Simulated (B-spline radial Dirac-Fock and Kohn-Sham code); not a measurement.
## Rf: scattering cross sections and density moments

System: the free rutherfordium atom in the configuration [Rn] 5f14 6d1 7s2 7p1 (not the ground configuration).

The run's input, task.json:

```json
{"items": [{
  "Z": 104,
  "q": 0,
  "cfg": [[1, 0, 2], [2, 0, 2], [2, 1, 6], [3, 0, 2], [3, 1, 6], [3, 2, 10], [4, 0, 2], [4, 1, 6], [4, 2, 10], [4, 3, 14], [5, 0, 2], [5, 1, 6], [5, 2, 10], [5, 3, 14], [6, 0, 2], [6, 1, 6], [6, 2, 1], [7, 0, 2], [7, 1, 1]],
  "A": 267,
  "rrms": 5.9532,
  "do": ["scatter"],
  "s": [0.0, 0.05, 0.1, 0.15, 0.2, 0.25, 0.3, 0.35, 0.4, 0.45, 0.5, 0.6, 0.7, 0.8, 0.9, 1.0, 1.1, 1.2, 1.4, 1.6, 1.8, 2.0, 2.5, 3.0, 3.5, 4.0, 5.0, 6.0],
  "pz": [0, 0.1, 0.2, 0.3, 0.4, 0.5, 0.6, 0.8, 1.0, 1.2, 1.4, 1.6, 1.8, 2.0, 2.5, 3.0, 4.0, 5.0, 7.0, 10.0, 15.0, 20.0, 30.0, 40.0, 60.0, 100.0],
  "hv_scatter": [1000, 2000, 10000, 17479.3, 30000, 50000, 200000, 1000000]
}]}
```

Launch: `python xray_run.py task.json out`

Calculated with a radial finite-basis atomic code, using relativistic Hartree-Fock (Dirac-Fock) wave functions, averaged over the configuration.

- Sum of ⟨r⟩: 61.44 bohr
- Sum of ⟨r²⟩: 104.7 bohr²
- Sum of ⟨1/r⟩: 995.92 per bohr
- Langevin diamagnetic susceptibility: -82.9 × 10⁻⁶ cm³/mol
- Lamb shielding (α²/3)Σ⟨1/r⟩: 17680 ppm

Coherent scattering is the Thomson cross section weighted by f₀², without anomalous dispersion; incoherent scattering is Klein-Nishina weighted by S. The Lamb formula is the non-relativistic shielding expression. Electron correlation is left out.

```csv
hν (keV),coherent (b),incoherent (b),incoherent per electron (b)
1,6906,1.647,0.0158
2,6349,4.120,0.0396
10,2862,18.21,0.175
17.4793,1667,26.28,0.253
30,857.1,33.82,0.325
50,417.0,39.24,0.377
200,42.62,38.33,0.369
1000,2.182,21.65,0.208
```

Incoherent scattering overtakes coherent scattering between 200 and 1000 keV.
